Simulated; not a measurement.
Np, 93 electrons, occupied as [Rn] 5f4 6d1 7s2. Method: scalar-relativistic Kohn-Sham, r2SCAN, spin-polarised, spherical densities, finite nucleus; open shells are filled with parallel spins first (spin-orbit coupling, left out, can overturn this in heavy ions); meta-GGA in the generalised Kohn-Sham scheme; Fermi nuclear charge, rms radius 5.7436 fm; computed with a radial shooting solver on a logarithmic mesh with Libxc functionals.

Local quantities along the radius. ELF = 1/(1 + alpha^2) is the electron localisation function; alpha = (tau - tau_W)/tau_unif compares the Pauli kinetic energy density with that of the uniform gas (summed over spins); r v_xc is r times the local exchange-correlation potential of spin up (hartree bohr, multiplicative part alone); 4 pi r^2 rho is in e/bohr; -r V(r) is the screened charge that the Kohn-Sham potential of spin up presents (atomic units). tau is taken from the large components.

r (bohr),ELF,alpha,r v_xc,4 pi r^2 rho,-r V(r)
0.001028,1.000,0.02117,-0.1868,24.18,92.39
0.001206,0.999,0.02292,-0.2040,29.60,92.27
0.001416,0.999,0.02509,-0.2235,36.02,92.13
0.001661,0.999,0.02783,-0.2454,43.52,91.97
0.001949,0.999,0.03131,-0.2698,52.15,91.78
0.002288,0.999,0.03582,-0.2968,61.88,91.55
0.002706,0.998,0.04212,-0.3277,73.17,91.28
0.003176,0.997,0.05025,-0.3596,84.68,90.97
0.003727,0.996,0.06145,-0.3939,96.50,90.62
0.004373,0.994,0.07730,-0.4302,108.0,90.21
0.005132,0.990,0.1003,-0.4685,118.5,89.74
0.006023,0.982,0.1348,-0.5089,127.0,89.20
0.007124,0.965,0.1912,-0.5539,132.9,88.56
0.008361,0.929,0.2766,-0.5977,134.9,87.85
0.009811,0.855,0.4120,-0.6320,133.2,87.03
0.01151,0.722,0.6204,-0.6277,128.6,86.06
0.01351,0.547,0.9101,-0.5761,122.9,84.92
0.01586,0.400,1.224,-0.5661,118.7,83.68
0.01861,0.337,1.404,-0.6411,119.3,82.36
0.02201,0.370,1.306,-0.6953,127.4,80.76
0.02583,0.485,1.031,-0.7923,142.4,79.08
0.03031,0.626,0.7727,-0.9233,161.2,77.23
0.03557,0.722,0.6207,-1.013,177.2,75.13
0.04174,0.743,0.5880,-1.068,183.5,72.78
0.04899,0.678,0.6885,-1.091,176.8,70.20
0.05795,0.516,0.9692,-1.045,160.2,67.19
0.068,0.372,1.299,-1.023,146.9,64.11
0.0798,0.368,1.312,-1.030,147.0,60.81
0.09365,0.508,0.9842,-1.295,161.1,57.51
0.1099,0.662,0.7142,-1.471,175.5,53.93
0.129,0.703,0.6493,-1.532,172.2,50.12
0.1526,0.579,0.8529,-1.433,145.9,45.88
0.179,0.359,1.335,-1.292,117.5,41.73
0.2101,0.322,1.451,-1.254,108.4,37.58
0.2465,0.519,0.9630,-1.633,119.5,33.77
0.2893,0.692,0.6672,-1.832,128.2,29.87
0.3395,0.705,0.6475,-1.815,114.5,26.06
0.4016,0.549,0.9059,-1.603,82.05,22.30
0.4713,0.338,1.400,-1.374,55.24,19.03
0.5531,0.345,1.378,-1.340,43.49,16.16
0.6491,0.558,0.8901,-1.610,40.44,13.79
0.7617,0.648,0.7365,-1.646,35.77,11.45
0.8939,0.559,0.8884,-1.545,27.49,9.300
1.049,0.420,1.176,-1.448,19.53,7.484
1.241,0.399,1.228,-1.414,14.22,5.942
1.456,0.502,0.9959,-1.396,11.13,4.739
1.709,0.573,0.8633,-1.357,8.368,3.759
2.005,0.517,0.9661,-1.232,5.645,2.925
2.353,0.357,1.342,-1.079,3.447,2.253
2.762,0.222,1.873,-0.9386,2.070,1.734
3.267,0.219,1.891,-0.9456,1.329,1.446
3.834,0.364,1.321,-0.8710,0.9423,1.166
4.499,0.522,0.9575,-0.8064,0.6411,0.9610
5.279,0.584,0.8434,-0.6471,0.3799,0.7169
6.195,0.515,0.9708,-0.5813,0.1853,0.6077
7.27,0.312,1.486,-0.3770,0.07161,0.3851
8.6,0.089,3.206,-0.3236,0.01986,0.3254
10.09,0.013,8.770,-0.1994,0.004366,0.1998
11.84,0.001,31.67,-0.09419,0.0007039,0.09423

On this mesh the ELF has minima near r = 0.019, 0.080, 0.21, 0.47, 1.2, 3.3 bohr, which separate the shells, and maxima near 0.042 (0.74), 0.13 (0.70), 0.34 (0.70), 0.76 (0.65), 1.7 (0.57), 5.3 (0.58).

Time and hardware: the run behind this took 0.44 s of wall time on one thread (processor not recorded).
